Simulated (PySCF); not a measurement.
PySCF input file for methane (CH4), SMILES C, M06-2X/def2-TZVPD. Coordinates come from a PBE-D3(BJ)/def2-TZVPD optimisation.

```python
import numpy as np
from pyscf import gto, scf, dft, lo
from pyscf.data import radii
from pyscf.prop.polarizability import rks as pol

mol = gto.M(
    atom='''
    C    -0.00000000    0.00000000   -0.00000000
    H     0.63308641    0.63308641    0.63308641
    H    -0.63308641    0.63308641   -0.63308641
    H    -0.63308641   -0.63308642    0.63308641
    H     0.63308641   -0.63308640   -0.63308641
    ''',
    basis='def2-TZVPD',
    charge=0,
    spin=0,
    symmetry=True,
    max_memory=1600,
    verbose=4,
)
mf = dft.RKS(mol, xc='m06-2x').density_fit(auxbasis='def2-universal-jkfit')
mf.grids.level = 4
mf.conv_tol = 1e-10
mf.max_cycle = 100
mf.kernel()
mf.analyze()

# [left out here: the lines that compute and print the populations, bond orders and multipoles]
```

Log of the run:

```
PySCF version 2.14.0

[INPUT] verbose = 4
[INPUT] num. atoms = 5
[INPUT] num. electrons = 10
[INPUT] charge = 0
[INPUT] spin (= nelec alpha-beta = 2S) = 0
[INPUT] symmetry True subgroup None
[INPUT] Mole.unit = angstrom
[INPUT] Symbol           X                Y                Z      unit          X                Y                Z       unit  Magmom
[INPUT]  1 C      0.000000000000   0.000000000000   0.000000000000 AA    0.000000000000   0.000000000000   0.000000000000 Bohr   0.0
[INPUT]  2 H      0.633086410000   0.633086410000   0.633086410000 AA    1.196359928084   1.196359928084   1.196359928084 Bohr   0.0
[INPUT]  3 H     -0.633086410000   0.633086410000  -0.633086410000 AA   -1.196359928084   1.196359928084  -1.196359928084 Bohr   0.0
[INPUT]  4 H     -0.633086410000  -0.633086420000   0.633086410000 AA   -1.196359928084  -1.196359946981   1.196359928084 Bohr   0.0
[INPUT]  5 H      0.633086410000  -0.633086400000  -0.633086410000 AA    1.196359928084  -1.196359909187  -1.196359928084 Bohr   0.0

nuclear repulsion = 13.3552841657761
point group symmetry = Td, use subgroup D2
symmetry origin: [ 0.00000000e+00 -2.22044605e-17  0.00000000e+00]
symmetry axis x: [ 1.00000000e+00  2.63260534e-09 -8.92175235e-17]
symmetry axis y: [-2.63260534e-09  1.00000000e+00  2.63260534e-09]
symmetry axis z: [ 9.61481343e-17 -2.63260534e-09  1.00000000e+00]
num. orbitals of irrep A = 22
num. orbitals of irrep B1 = 17
num. orbitals of irrep B2 = 17
num. orbitals of irrep B3 = 17
number of shells = 33
number of NR pGTOs = 96
number of NR cGTOs = 73
basis = def2-TZVPD
ecp = {}


******** <class 'pyscf.df.df_jk.DFSymAdaptedRKS'> ********
method = DFSymAdaptedRKS
initial guess = minao
damping factor = 0
level_shift factor = 0
DIIS = <class 'pyscf.scf.diis.CDIIS'>
diis_start_cycle = 1
diis_space = 8
diis_damp = 0
SCF conv_tol = 1e-10
SCF conv_tol_grad = None
SCF max_cycles = 100
direct_scf = False
XC library pyscf.dft.libxc version 7.1.2
    S. Lehtola, C. Steigemann, M. J. T. Oliveira, and M. A. L. Marques,  SoftwareX 7, 1–5 (2018)
XC functionals = m06-2x
    Y. Zhao and D. G. Truhlar,  Theor. Chem. Acc. 120, 215 (2008)
    Y. Zhao and D. G. Truhlar,  Theor. Chem. Acc. 120, 215 (2008)
radial grids:
    Treutler-Ahlrichs [JCP 102, 346 (1995); DOI:10.1063/1.469408] (M4) radial grids

becke partition: Becke, JCP 88, 2547 (1988); DOI:10.1063/1.454033
pruning grids: <function nwchem_prune>
grids dens level: 4
symmetrized grids: True
atomic radii adjust function: <function treutler_atomic_radii_adjust>
small_rho_cutoff = 0
Freeze 0 electrons in irreps []
    10 free electrons in irreps A B1 B2 B3
Set gradient conv threshold to 1e-05
Initial guess from minao.
tot grids = 91440
******** <class 'pyscf.df.df.DF'> ********
auxbasis = def2-universal-jkfit
init E= -40.3134010509474
HOMO (B3) = -0.456634823834423  LUMO (A) = 0.00713302821876738  gap/eV = 12.61977
cycle= 1 E= -40.4907463965385  delta_E= -0.177  |g|= 0.197  |ddm|= 1.26
HOMO (B1) = -0.423056545835885  LUMO (A) = 0.0277452980046498  gap/eV = 12.26694
cycle= 2 E= -40.4942190123952  delta_E= -0.00347  |g|= 0.157  |ddm|= 0.179
HOMO (B1) = -0.456594948255882  LUMO (A) = 0.0245203895712649  gap/eV = 13.09182
cycle= 3 E= -40.5002651646901  delta_E= -0.00605  |g|= 0.00955  |ddm|= 0.0792
HOMO (B3) = -0.454116538880278  LUMO (A) = 0.0248185516653407  gap/eV = 13.03249
cycle= 4 E= -40.5002884993196  delta_E= -2.33e-05  |g|= 0.000503  |ddm|= 0.0167
HOMO (B3) = -0.454028570938325  LUMO (A) = 0.024825478030241  gap/eV = 13.03028
cycle= 5 E= -40.5002885987234  delta_E= -9.94e-08  |g|= 3.14e-05  |ddm|= 0.00223
HOMO (B1) = -0.454031285027866  LUMO (A) = 0.0248242874222129  gap/eV = 13.03032
cycle= 6 E= -40.500288599328  delta_E= -6.05e-10  |g|= 2.77e-06  |ddm|= 0.000233
HOMO (B1) = -0.454031410150559  LUMO (A) = 0.0248242029644103  gap/eV = 13.03032
cycle= 7 E= -40.5002885993324  delta_E= -4.36e-12  |g|= 3.82e-07  |ddm|= 2.47e-05
HOMO (B3) = -0.454031530380464  LUMO (A) = 0.0248241842111128  gap/eV = 13.03033
Extra cycle  E= -40.5002885993326  delta_E= -2.77e-13  |g|= 2.17e-07  |ddm|= 1.7e-06
converged SCF energy = -40.5002885993326
**** SCF Summaries ****
Total Energy =                         -40.500288599332634
Nuclear Repulsion Energy =              13.355284165776053
One-electron Energy =                  -79.676948826189857
Two-electron Energy =                   25.821376061081171
Two-electron Coulomb Energy =           32.685064643402853
DFT Exchange-Correlation Energy =       -6.863688582321682
HOMO-LUMO gap [eV] =                    13.030327697634350
Wave-function symmetry = A
occupancy for each irrep:      A   B1   B2   B3
                               2    1    1    1
**** MO energy ****
MO #1 (A #1), energy= -10.5176999876116 occ= 2
MO #2 (A #2), energy= -0.78271911646593 occ= 2
MO #3 (B1 #1), energy= -0.454031530380464 occ= 2
MO #4 (B2 #1), energy= -0.454031530380465 occ= 2
MO #5 (B3 #1), energy= -0.454031530380464 occ= 2
MO #6 (A #3), energy= 0.0248241842111128 occ= 0
MO #7 (B1 #2), energy= 0.110921148221635 occ= 0
MO #8 (B2 #2), energy= 0.110921148221713 occ= 0
MO #9 (B3 #2), energy= 0.110921148221645 occ= 0
MO #10 (B1 #3), energy= 0.137199708671637 occ= 0
MO #11 (B2 #3), energy= 0.137199708671694 occ= 0
MO #12 (B3 #3), energy= 0.137199708671641 occ= 0
MO #13 (A #4), energy= 0.177505120956553 occ= 0
MO #14 (A #5), energy= 0.177505120956579 occ= 0
MO #15 (A #6), energy= 0.233125937181441 occ= 0
MO #16 (A #7), energy= 0.272431553523536 occ= 0
MO #17 (B1 #4), energy= 0.309693966741167 occ= 0
MO #18 (B2 #4), energy= 0.309693966741701 occ= 0
MO #19 (B3 #4), energy= 0.309693966741248 occ= 0
MO #20 (B1 #5), energy= 0.314339315430956 occ= 0
MO #21 (B2 #5), energy= 0.314339315430968 occ= 0
MO #22 (B3 #5), energy= 0.314339315430962 occ= 0
MO #23 (B1 #6), energy= 0.330813712964319 occ= 0
MO #24 (B2 #6), energy= 0.330813712964406 occ= 0
MO #25 (B3 #6), energy= 0.330813712964312 occ= 0
MO #26 (A #8), energy= 0.422284892401494 occ= 0
MO #27 (A #9), energy= 0.422284892401723 occ= 0
MO #28 (B1 #7), energy= 0.498304789175435 occ= 0
MO #29 (B2 #7), energy= 0.498304789175413 occ= 0
MO #30 (B3 #7), energy= 0.498304789175344 occ= 0
MO #31 (A #10), energy= 0.637282839523319 occ= 0
MO #32 (A #11), energy= 0.736202669534638 occ= 0
MO #33 (B1 #8), energy= 0.75080181661318 occ= 0
MO #34 (B2 #8), energy= 0.750801816614132 occ= 0
MO #35 (B3 #8), energy= 0.750801816613345 occ= 0
MO #36 (A #12), energy= 0.902182201485222 occ= 0
MO #37 (A #13), energy= 0.902182201485276 occ= 0
MO #38 (B1 #9), energy= 1.09096542676731 occ= 0
MO #39 (B2 #9), energy= 1.09096542676729 occ= 0
MO #40 (B3 #9), energy= 1.0909654267673 occ= 0
MO #41 (B1 #10), energy= 1.65974488684034 occ= 0
MO #42 (B2 #10), energy= 1.65974488684034 occ= 0
MO #43 (B3 #10), energy= 1.65974488684034 occ= 0
MO #44 (B1 #11), energy= 1.75028812175073 occ= 0
MO #45 (B2 #11), energy= 1.75028812175098 occ= 0
MO #46 (B3 #11), energy= 1.75028812175064 occ= 0
MO #47 (A #14), energy= 1.8003154618035 occ= 0
MO #48 (B1 #12), energy= 2.12576660237142 occ= 0
MO #49 (B2 #12), energy= 2.12576660237153 occ= 0
MO #50 (B3 #12), energy= 2.12576660237136 occ= 0
MO #51 (A #15), energy= 2.1580152642681 occ= 0
MO #52 (B1 #13), energy= 2.4455475707988 occ= 0
MO #53 (B2 #13), energy= 2.44554757079892 occ= 0
MO #54 (B3 #13), energy= 2.44554757079882 occ= 0
MO #55 (A #16), energy= 2.49305081635459 occ= 0
MO #56 (A #17), energy= 2.4930508163546 occ= 0
MO #57 (B1 #14), energy= 2.65661138792601 occ= 0
MO #58 (B2 #14), energy= 2.65661138792599 occ= 0
MO #59 (B3 #14), energy= 2.656611387926 occ= 0
MO #60 (A #18), energy= 3.10578055199694 occ= 0
MO #61 (A #19), energy= 3.15403676795769 occ= 0
MO #62 (A #20), energy= 3.15403676795773 occ= 0
MO #63 (B1 #15), energy= 3.37579987146733 occ= 0
MO #64 (B2 #15), energy= 3.37579987146732 occ= 0
MO #65 (B3 #15), energy= 3.37579987146733 occ= 0
MO #66 (B1 #16), energy= 3.57771381265623 occ= 0
MO #67 (B2 #16), energy= 3.57771381265632 occ= 0
MO #68 (B3 #16), energy= 3.5777138126562 occ= 0
MO #69 (B1 #17), energy= 4.30161748186393 occ= 0
MO #70 (B2 #17), energy= 4.30161748186393 occ= 0
MO #71 (B3 #17), energy= 4.30161748186376 occ= 0
MO #72 (A #21), energy= 4.57813401192067 occ= 0
MO #73 (A #22), energy= 22.4083499716689 occ= 0
 ** Mulliken pop on meta-lowdin orthogonal AOs  **
 ** Mulliken pop  **
pop of  0 C 1s            1.99995
pop of  0 C 2s            1.04711
pop of  0 C 3s            0.00230
pop of  0 C 4s            0.00140
pop of  0 C 5s            0.00002
pop of  0 C 6s            0.00002
pop of  0 C 2px           1.13679
pop of  0 C 2py           1.13679
pop of  0 C 2pz           1.13679
pop of  0 C 3px           0.00097
pop of  0 C 3py           0.00097
pop of  0 C 3pz           0.00097
pop of  0 C 4px           0.00000
pop of  0 C 4py           0.00000
pop of  0 C 4pz           0.00000
pop of  0 C 3dxy          0.00127
pop of  0 C 3dyz          0.00127
pop of  0 C 3dz^2         0.00000
pop of  0 C 3dxz          0.00127
pop of  0 C 3dx2-y2       0.00000
pop of  0 C 4dxy          0.00026
pop of  0 C 4dyz          0.00026
pop of  0 C 4dz^2         0.00000
pop of  0 C 4dxz          0.00026
pop of  0 C 4dx2-y2       0.00000
pop of  0 C 5dxy          0.00004
pop of  0 C 5dyz          0.00004
pop of  0 C 5dz^2         0.00000
pop of  0 C 5dxz          0.00004
pop of  0 C 5dx2-y2       0.00000
pop of  0 C 4f-3          0.00002
pop of  0 C 4f-2          0.00192
pop of  0 C 4f-1          0.00001
pop of  0 C 4f+0          0.00002
pop of  0 C 4f+1          0.00001
pop of  0 C 4f+2          0.00000
pop of  0 C 4f+3          0.00002
pop of  1 H 1s            0.87535
pop of  1 H 2s            0.00324
pop of  1 H 3s            0.00218
pop of  1 H 2px           0.00030
pop of  1 H 2py           0.00030
pop of  1 H 2pz           0.00030
pop of  1 H 3px           0.00021
pop of  1 H 3py           0.00021
pop of  1 H 3pz           0.00021
pop of  2 H 1s            0.87535
pop of  2 H 2s            0.00324
pop of  2 H 3s            0.00218
pop of  2 H 2px           0.00030
pop of  2 H 2py           0.00030
pop of  2 H 2pz           0.00030
pop of  2 H 3px           0.00021
pop of  2 H 3py           0.00021
pop of  2 H 3pz           0.00021
pop of  3 H 1s            0.87535
pop of  3 H 2s            0.00324
pop of  3 H 3s            0.00218
pop of  3 H 2px           0.00030
pop of  3 H 2py           0.00030
pop of  3 H 2pz           0.00030
pop of  3 H 3px           0.00021
pop of  3 H 3py           0.00021
pop of  3 H 3pz           0.00021
pop of  4 H 1s            0.87535
pop of  4 H 2s            0.00324
pop of  4 H 3s            0.00218
pop of  4 H 2px           0.00030
pop of  4 H 2py           0.00030
pop of  4 H 2pz           0.00030
pop of  4 H 3px           0.00021
pop of  4 H 3py           0.00021
pop of  4 H 3pz           0.00021
 [note: PySCF takes these on meta-Lowdin orbitals]
 ** Mulliken atomic charges  **
charge of    0C =     -0.47077
charge of    1H =      0.11769
charge of    2H =      0.11769
charge of    3H =      0.11769
charge of    4H =      0.11769
Dipole moment(X, Y, Z, Debye): -0.00000, -0.00000,  0.00000
Mulliken charges [-0.8536  0.2134  0.2134  0.2134  0.2134] spin [0. 0. 0. 0. 0.]
lowdin charges [-0.0724  0.0181  0.0181  0.0181  0.0181] spin [0. 0. 0. 0. 0.]
meta_lowdin charges [-0.4708  0.1177  0.1177  0.1177  0.1177] spin [0. 0. 0. 0. 0.]
IAO charges [-0.5847  0.1462  0.1462  0.1462  0.1462] spin [0. 0. 0. 0. 0.]
bond order C1-H2: Mayer 0.950, Wiberg (Lowdin) 0.988
bond order C1-H3: Mayer 0.950, Wiberg (Lowdin) 0.988
bond order H2-H3: Mayer 0.008, Wiberg (Lowdin) 0.132
bond order C1-H4: Mayer 0.950, Wiberg (Lowdin) 0.988
bond order H2-H4: Mayer 0.008, Wiberg (Lowdin) 0.132
bond order H3-H4: Mayer 0.008, Wiberg (Lowdin) 0.132
bond order C1-H5: Mayer 0.950, Wiberg (Lowdin) 0.988
bond order H2-H5: Mayer 0.008, Wiberg (Lowdin) 0.132
bond order H3-H5: Mayer 0.008, Wiberg (Lowdin) 0.132
bond order H4-H5: Mayer 0.008, Wiberg (Lowdin) 0.132
dipole / D [-0. -0.  0.] traceless quadrupole (Buckingham) / D A [[-0.  0. -0.]
 [ 0.  0. -0.]
 [-0. -0. -0.]]
ESP charges [-0.7243  0.1811  0.1811  0.1811  0.1811]
Isotropic polarizability 16.6675920495
Polarizability anisotropy 9.23022089464e-14
```

The run converged.

Cost: roughly 21 core-seconds.
